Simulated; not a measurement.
No2+, configuration [Rn] 5f14. Method: scalar-relativistic Kohn-Sham, PBEsol, spin-polarised, spherical densities, finite nucleus; Fermi nuclear charge, rms radius 5.9 fm (estimated from 0.836 A^(1/3) + 0.57 fm); computed with a radial shooting solver on a logarithmic mesh with Libxc functionals.

Radial electron density D(r) = 4 pi r^2 rho(r):

r (bohr)  D(r) (e/bohr)
0.00184           73.92
0.002125          84.46
0.002454          95.60
0.002857          107.7
0.003299          119.0
0.00381           129.7
0.004436          139.6
0.005123          146.9
0.005916          151.6
0.006832          153.2
0.007954          151.5
0.009186          147.0
0.01061           141.0
0.01235           135.0
0.01426           132.1
0.01647           134.2
0.01918           143.7
0.02215           159.1
0.02558           178.1
0.02954           195.6
0.03439           206.3
0.03971           204.7
0.04586           192.3
0.05339           174.8
0.06166           164.5
0.07121           168.0
0.0829            184.8
0.09574           200.5
0.1106            200.8
0.1277            180.6
0.1487            150.0
0.1717            132.9
0.1983            137.0
0.2308            150.8
0.2666            149.9
0.3079            126.1
0.3584            89.53
0.4139            64.27
0.478             55.63
0.5521            55.78
0.6427            53.59
0.7422            45.88
0.8572            35.99
0.9979            27.00
1.152             20.58
1.331             15.38
1.549             10.55
1.789             6.657
2.067             3.713
2.387             1.798
2.779            0.7079
3.209            0.2481
3.706           0.07334
4.314           0.01663
4.982          0.003356

D(r) has 5 maxima, at r = 0.00683, 0.0364, 0.103, 0.248, 0.565 bohr, and minima at 0.0145, 0.0642, 0.179, 0.502 bohr, inside which lie 1.80, 10.70, 30.28, 63.46 electrons.

Run time: the calculation behind this took 0.44 s (wall time) on one thread of Arm Neoverse N1. The host was shared with other jobs.
